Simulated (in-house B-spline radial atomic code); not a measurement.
Spin-orbit splittings of orbital energies (j = l + 1/2 less j = l - 1/2) and ratios of mean radii (lower j over upper j) along the 9-electron series, configuration [He] 2s2 2p5. Computed with an all-electron radial atomic-structure program (B-spline basis): Dirac-Hartree-Fock, average of the configuration, finite nuclei.

For ions that NIST doesn't list, the configuration is carried over from the isoelectronic series.

```
   ion    Z  splitting of 2p (eV)  radius ratio of 2p
 Es90+   99               5780.06             0.78752
 Fm91+  100               6087.77             0.78208
 Md92+  101               6410.84             0.77651
 No93+  102               6750.02             0.77081
 Lr94+  103               7106.02               0.765
 Rf95+  104               7480.06             0.75905
 Db96+  105               7872.99             0.75297
 Sg97+  106               8285.88             0.74675
 Bh98+  107               8719.86             0.74039
 Hs99+  108               9176.27             0.73388
Mt100+  109               9655.83             0.72723
Ds101+  110                     ?                   ?
Rg102+  111               10692.1             0.71343
Cn103+  112                     ?                   ?
Fl105+  114               12462.7             0.69147
Mc106+  115                     ?                   ?
Lv107+  116                 13810              0.6759
Ts108+  117               14540.6             0.66781
Og109+  118               15312.7             0.65952
```

Problem. Fill in the row of Ds101+.

Solution. splitting of 2p (eV): 10160.5; radius ratio of 2p: 0.72042.

Problem. Fill in the row of Cn103+.

Solution. splitting of 2p (eV): 11251.7; radius ratio of 2p: 0.70629.

Problem. Fill in the row of Mc106+.

Solution. splitting of 2p (eV): 13118.4; radius ratio of 2p: 0.68378.

Problem. With what power of Z does the column «splitting of 2p (eV)» change over this range?

Solution. A fit of the logarithm of its size against log Z from Z = 99 to 118 has slope 5.54. An unscreened hydrogenic electron would give 4 at low Z; screening makes the apparent power larger near the neutral end, and relativity raises it again at high Z.

Timing: 19 timed runs behind this took 0.23 to 0.67 s of wall time each (median 0.4 s), on one thread (processor not recorded).
